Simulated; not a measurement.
V(NEt2)Me3 (C7H19NV) was relaxed with PBE-D4 (def2-SVP) in these states: charge +1 singlet, neutral doublet. The geometries follow in no particular order.

A:

```xyz
28

V    -0.3901    1.0157    0.6117
N     0.2690   -0.3848   -0.3526
C     1.5565   -1.0077   -0.0616
C     1.4520   -2.3676    0.6388
C    -0.5699   -1.0130   -1.3691
C    -0.0961   -0.7548   -2.8053
H     2.1345   -0.3062    0.5769
H     2.1501   -1.1102   -1.0014
H     0.8846   -2.2764    1.5869
H     0.9412   -3.1235    0.0086
H     2.4620   -2.7607    0.8733
H    -0.6445   -2.1113   -1.1842
H    -1.6028   -0.6183   -1.2494
H    -0.0668    0.3345   -3.0141
H     0.9203   -1.1635   -2.9836
H    -0.7805   -1.2338   -3.5358
C     1.0403    2.2499    1.3600
H     0.5806    3.0753    1.9486
H     1.6861    2.6824    0.5634
H     1.6724    1.6422    2.0471
C    -1.3346    0.0856    2.1506
H    -1.7753    0.9263    2.7376
H    -0.6425   -0.4822    2.8106
H    -2.1553   -0.5899    1.8236
C    -1.7208    2.1644   -0.4139
H    -1.9802    3.0550    0.2015
H    -2.6490    1.5688   -0.5661
H    -1.3411    2.5038   -1.4021
```

B:

| atom | x (Å) | y (Å) | z (Å) |
| --- | --- | --- | --- |
| V1 | -0.8024 | -0.5925 | 0.8032 |
| N2 | 0.1864 | 0.2983 | -0.3657 |
| C3 | 0.4896 | 1.7244 | -0.1754 |
| C4 | 1.9848 | 2.0250 | -0.0708 |
| C5 | 0.7703 | -0.4193 | -1.5070 |
| C6 | 0.2885 | 0.0906 | -2.8651 |
| H7 | -0.0355 | 2.0631 | 0.7426 |
| H8 | 0.0278 | 2.2917 | -1.0147 |
| H9 | 2.4612 | 1.4400 | 0.7404 |
| H10 | 2.5215 | 1.8202 | -1.0171 |
| H11 | 2.1204 | 3.0997 | 0.1586 |
| H12 | 1.8773 | -0.3457 | -1.4220 |
| H13 | 0.5271 | -1.4974 | -1.3928 |
| H14 | -0.8136 | 0.0183 | -2.9577 |
| H15 | 0.5874 | 1.1421 | -3.0432 |
| H16 | 0.7407 | -0.5238 | -3.6677 |
| C17 | -1.9768 | 0.4830 | 1.9710 |
| H18 | -2.6589 | -0.2100 | 2.5093 |
| H19 | -2.5607 | 1.1236 | 1.2684 |
| H20 | -1.4060 | 1.1123 | 2.6846 |
| C21 | 0.6036 | -1.3067 | 2.0063 |
| H22 | 0.0628 | -1.9344 | 2.7488 |
| H23 | 1.1184 | -0.4608 | 2.5096 |
| H24 | 1.3437 | -1.9087 | 1.4396 |
| C25 | -1.7263 | -2.1836 | 0.0839 |
| H26 | -2.5461 | -2.4434 | 0.7887 |
| H27 | -1.0375 | -3.0429 | -0.0579 |
| H28 | -2.1474 | -1.8632 | -0.8980 |

Question: Judge from the bond lengths which geometry belongs to which state (an estimate).

Answer: A is the neutral doublet (V1–C25 2.035 Å, V1–C17 2.032 Å, V1–N2 1.824 Å); B is the charge +1 singlet (V1–C25 1.975 Å, V1–C17 1.975 Å, V1–N2 1.771 Å).

Of two timed runs behind this (PBE-D4/def2-SVP relaxation; inputs of 28 atoms), the shorter needed 67 s of wall time and the longer 1.8 min, on 6 threads of Intel Xeon at 2.5 GHz. Launch command: `dft run in.yaml --threads 6 --pin off --events-out ev --progress --plain --max-ram 7833MiB`. The hosts were shared, and the program was a development build.
